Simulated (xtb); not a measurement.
Relaxation of germylsilane in its triplet state, not the singlet ground state (intended: bonds 3 Ge–H, 1 Ge–Si, 3 H–Si; torsions set: H3-Si1-Ge2-H6 = -60 deg). Method: GFN2-xTB as run in xtb 6.7.1.

```bash
xtb start.xyz --gfn 2 --chrg 0 --uhf 2 --ohess vtight --cycles 600 --iterations 500
```

```xyz
8

Si    -0.043729    -0.855666     0.865152
Ge     0.040917     0.781412    -0.788706
H      1.104826    -0.724930     1.762513
H     -1.271210    -0.728193     1.649518
H     -0.013254    -2.184090     0.251622
H      0.021416     2.200601    -0.290546
H      1.252437     0.751107    -1.674622
H     -1.091391     0.759611    -1.774797
```

Output:

```
   -------------------------------------------------
          |                Calculation Setup                |
           -------------------------------------------------

          program call               : xtb start.xyz --gfn 2 --chrg 0 --uhf 2 --ohess vtight --cycles 600 --iterations 500
          coordinate file            : start.xyz


           -------------------------------------------------
          |                 G F N 2 - x T B                 |
           -------------------------------------------------

        Reference                      10.1021/acs.jctc.8b01176
      * Hamiltonian:
        H0-scaling (s, p, d)           1.850000    2.230000    2.230000
        zeta-weighting                 0.500000
      * Dispersion:
        s8                             2.700000
        a1                             0.520000
        a2                             5.000000
        s9                             5.000000
      * Repulsion:
        kExp                           1.500000    1.000000
        rExp                           1.000000
      * Coulomb:
        alpha                          2.000000
        third order                    shell-resolved
        anisotropic                    true
        a3                             3.000000
        a5                             4.000000
        cn-shift                       1.200000
        cn-exp                         4.000000
        max-rad                        5.000000


          ...................................................
          :                      SETUP                      :
          :.................................................:
          :  # basis functions                  26          :
          :  # atomic orbitals                  24          :
          :  # shells                           12          :
          :  # electrons                        14          :
          :  max. iterations                   500          :
          :  Hamiltonian                  GFN2-xTB          :
          :  restarted?                      false          :
          :  GBSA solvation                  false          :
          :  PC potential                    false          :
          :  electronic temp.          300.0000000     K    :
          :  accuracy                    1.0000000          :
          :  -> integral cutoff          0.2500000E+02      :
          :  -> integral neglect         0.1000000E-07      :
          :  -> SCF convergence          0.1000000E-05 Eh   :
          :  -> wf. convergence          0.1000000E-03 e    :
          :  Broyden damping             0.4000000          :
          :  net charge                          0          :
          :  unpaired electrons                  2          :
          ...................................................

 iter      E             dE          RMSdq      gap      omega  full diag
   1     -6.4541720 -0.645417E+01  0.811E+00    0.00       0.0  T
   2     -6.4617738 -0.760186E-02  0.755E+00    0.00       1.0  T
   3     -6.5281232 -0.663494E-01  0.447E+00    0.00       1.0  T
   4     -6.5444703 -0.163470E-01  0.279E+00    0.00       1.0  T
   5     -6.5403242  0.414603E-02  0.193E+00    0.01       1.0  T
   6     -6.5625461 -0.222219E-01  0.845E-01    0.01       1.0  T
   7     -6.5642774 -0.173129E-02  0.616E-01    0.01       1.0  T
   8     -6.5644800 -0.202647E-03  0.402E-01    0.01       1.0  T
   9     -6.5644669  0.131907E-04  0.451E-01    0.01       1.0  T
  10     -6.5644102  0.566093E-04  0.166E-01    0.00       1.0  T
  11     -6.5644823 -0.720500E-04  0.103E-01    0.00       1.0  T
  12     -6.5644854 -0.307527E-05  0.799E-02    0.00       1.0  T
  13     -6.5644826  0.273966E-05  0.479E-02    0.00       1.0  T
  14     -6.5644799  0.268930E-05  0.455E-02    0.00       1.0  T
  15     -6.5644850 -0.506127E-05  0.652E-03    0.00       5.4  T
  16     -6.5644849  0.747108E-07  0.521E-03    0.00       6.8  T
  17     -6.5644850 -0.958868E-07  0.735E-04    0.00      48.1  T
  18     -6.5644850 -0.210849E-09  0.302E-04    0.00     117.0  T

   *** convergence criteria satisfied after 18 iterations ***

         #    Occupation            Energy/Eh            Energy/eV
      -------------------------------------------------------------
         1        2.0000           -0.6819280             -18.5562
         2        2.0000           -0.6065327             -16.5046
         3        2.0000           -0.4442903             -12.0898
         4        2.0000           -0.4441357             -12.0855
         5        2.0000           -0.4167493             -11.3403
         6        2.0000           -0.4167265             -11.3397
         7        1.0000           -0.3822119             -10.4005
         8        0.5133           -0.1793605              -4.8806 (HOMO)
         9        0.4867           -0.1792593              -4.8779 (LUMO)
        10                         -0.1505730              -4.0973
[...]
 Mol. C8AA /au·bohr⁸  :      88831.738975
 Mol. α(0) /au        :         78.224201


Wiberg/Mayer (AO) data.
largest (>0.10) Wiberg bond orders for each atom

 ---------------------------------------------------------------------------
     #   Z sym  total        # sym  WBO       # sym  WBO       # sym  WBO
 ---------------------------------------------------------------------------
     1  14 Si   2.967 --     4 H    0.896     5 H    0.882     3 H    0.882
                             2 Ge   0.269
     2  32 Ge   2.910 --     6 H    0.870     7 H    0.870     8 H    0.852
                             1 Si   0.269
     3   1 H    0.991 --     1 Si   0.882
     4   1 H    0.991 --     1 Si   0.896
     5   1 H    0.991 --     1 Si   0.882
     6   1 H    0.986 --     2 Ge   0.870
     7   1 H    0.986 --     2 Ge   0.870
     8   1 H    0.984 --     2 Ge   0.852
 ---------------------------------------------------------------------------

Topologies differ in total number of bonds
Writing topology from bond orders to xtbtopo.mol

molecular dipole:
                 x           y           z       tot (Debye)
 q only:       -0.103      -0.328       0.366
   full:       -0.256      -0.246       0.239       1.088
molecular quadrupole (traceless):
                xx          xy          yy          xz          yz          zz
 q only:        0.854      -0.681      -0.506       0.984       0.422      -0.347
  q+dip:        0.459      -0.833      -0.304       1.018       0.578      -0.155
   full:        1.619      -0.121      -0.596       0.327       1.516      -1.023

           -------------------------------------------------
          |                Geometry Summary                 |
           -------------------------------------------------

      molecular mass/u    :      106.7606934
   center of mass at/Å    :       -0.0067218       0.3789824      -0.4543409
  moments of inertia/u·Å² :        0.9330843E+01   0.2191361E+03   0.2216337E+03
rotational constants/cm⁻¹ :        0.1806657E+01   0.7692769E-01   0.7606079E-01

 * 5 selected distances

     #   Z          #   Z                                           value/Å
     1  14 Si       3   1 H                                       1.4642046 (min)
     1  14 Si       4   1 H                                       1.4664124
     1  14 Si       5   1 H                                       1.4642066
     2  32 Ge       6   1 H                                       1.5462635
     2  32 Ge       7   1 H                                       1.5463866 (max)

 * 2 distinct bonds (by element types)

   Z      Z             #   av. dist./Å        max./Å        min./Å
   1 H   14 Si          3     1.4649412     1.4664124     1.4642046
   1 H   32 Ge          2     1.5463250     1.5463866     1.5462635

           -------------------------------------------------
          |               Frequency Printout                |
           -------------------------------------------------
 projected vibrational frequencies (cm⁻¹)
eigval :       -0.00    -0.00    -0.00     0.00     0.00     0.00
eigval :      102.96   111.18   168.71   232.99   270.42   335.36
eigval :      681.61   754.94   796.02   806.30   810.51   825.14
Molecule has the following symmetry elements: (sigma)
It seems to be the Cs point group
eigval :     1435.23  1657.12  1729.08  2218.59  2226.70  2233.54
 reduced masses (amu)
   1: 30.47   2: 43.23   3: 66.53   4: 38.54   5: 20.96   6: 43.25   7: 38.72   8:  1.36
   9:  2.18  10:  2.79  11:  3.20  12:  4.00  13:  3.07  14:  2.14  15:  1.91  16:  2.09
  17:  1.76  18:  2.98  19:  1.41  20:  1.98  21:  2.13  22:  1.20  23:  2.16  24:  2.21
 IR intensities (km·mol⁻¹)
   1:  0.17   2:  0.06   3:  0.07   4:  0.22   5:  1.13   6:  0.13   7:  0.07   8:  0.76
   9:  0.60  10:  5.87  11:  0.23  12:  7.37  13:133.33  14:284.23  15: 87.14  16:281.91
  17:197.41  18:382.42  19:374.82  20:853.60  21:700.12  22:  1.31  23:498.30  24:456.50
 Raman intensities (Ä⁴*amu⁻¹)
   1:  0.00   2:  0.00   3:  0.00   4:  0.00   5:  0.00   6:  0.00   7:  0.00   8:  0.00
   9:  0.00  10:  0.00  11:  0.00  12:  0.00  13:  0.00  14:  0.00  15:  0.00  16:  0.00
  17:  0.00  18:  0.00  19:  0.00  20:  0.00  21:  0.00  22:  0.00  23:  0.00  24:  0.00
 output can be read by thermo (or use thermo option).
 writing <g98.out> molden fake output.
 recommended (thermochemical) frequency scaling factor: 1.0
           -------------------------------------------------
          |             Thermodynamic Functions             |
           -------------------------------------------------

cs  symmetry found (for desy threshold:  0.10E+00) used in thermo

          ...................................................
          :                      SETUP                      :
          :.................................................:
          :  # frequencies                          18      :
          :  # imaginary freq.                       0      :
          :  linear?                             false      :
          :  only rotor calc.                    false      :
          :  symmetry                               cs      :
          :  rotational number                       1      :
          :  scaling factor                  1.0000000      :
          :  rotor cutoff                   50.0000000 cm⁻¹ :
          :  imag. cutoff                  -20.0000000 cm⁻¹ :
          :.................................................:

    mode    ω/cm⁻¹     T·S(HO)/kcal·mol⁻¹    T·S(FR)/kcal·mol⁻¹   T·S(vib)
   ------------------------------------------------------------------------
       1    102.96    -1.01297 ( 94.73%)    -0.84225 (  5.27%)    -1.00397
       2    111.18    -0.96844 ( 96.07%)    -0.81951 (  3.93%)    -0.96259
       3    168.71    -0.73040 ( 99.23%)    -0.69607 (  0.77%)    -0.73014
       4    232.99    -0.55330 ( 99.79%)    -0.60050 (  0.21%)    -0.55339
       5    270.42    -0.47511 ( 99.88%)    -0.55639 (  0.12%)    -0.47520
   ------------------------------------------------------------------------

   temp. (K)  partition function   enthalpy   heat capacity  entropy
                                   cal/mol     cal/K/mol   cal/K/mol   J/K/mol
 298.15  VIB   32.4                 2465.008     15.113     15.132
         ROT  0.514E+05              888.752      2.981     24.538
         INT  0.167E+07             3353.760     18.094     39.671
         TR   0.107E+28             1481.254      4.968     39.895
         TOT                        4835.0138    23.0620    79.5657   332.9031

       T/K    H(0)-H(T)+PV         H(T)/Eh          T*S/Eh         G(T)/Eh
   ------------------------------------------------------------------------
    298.15    0.770508E-02    0.473370E-01    0.378043E-01    0.953279E-02
   ------------------------------------------------------------------------

         :::::::::::::::::::::::::::::::::::::::::::::::::::::
         ::                  THERMODYNAMIC                  ::
         :::::::::::::::::::::::::::::::::::::::::::::::::::::
         :: total free energy          -6.580022193981 Eh   ::
         ::.................................................::
         :: total energy               -6.589554979000 Eh   ::
         :: zero point energy           0.039631951777 Eh   ::
         :: G(RRHO) w/o ZPVE           -0.030099166758 Eh   ::
         :: G(RRHO) contrib.            0.009532785019 Eh   ::
         :::::::::::::::::::::::::::::::::::::::::::::::::::::

optimized geometry written to: xtbopt.xyz


           -------------------------------------------------
          | TOTAL ENERGY               -6.589554979000 Eh   |
          | TOTAL ENTHALPY             -6.542217942245 Eh   |
          | TOTAL FREE ENERGY          -6.580022193981 Eh   |
          | GRADIENT NORM               0.001053200496 Eh/α |
          | HOMO-LUMO GAP               3.081380036387 eV   |
           -------------------------------------------------
```

xtb reports convergence, but the final gradient norm is 0.0011 Eh/bohr, too large for a stationary point. The Ge–Si bond broke during the relaxation, so the frequencies and thermochemistry belong to a loosely bound triplet pair of SiH3 and GeH3 radicals, not to intact germylsilane.
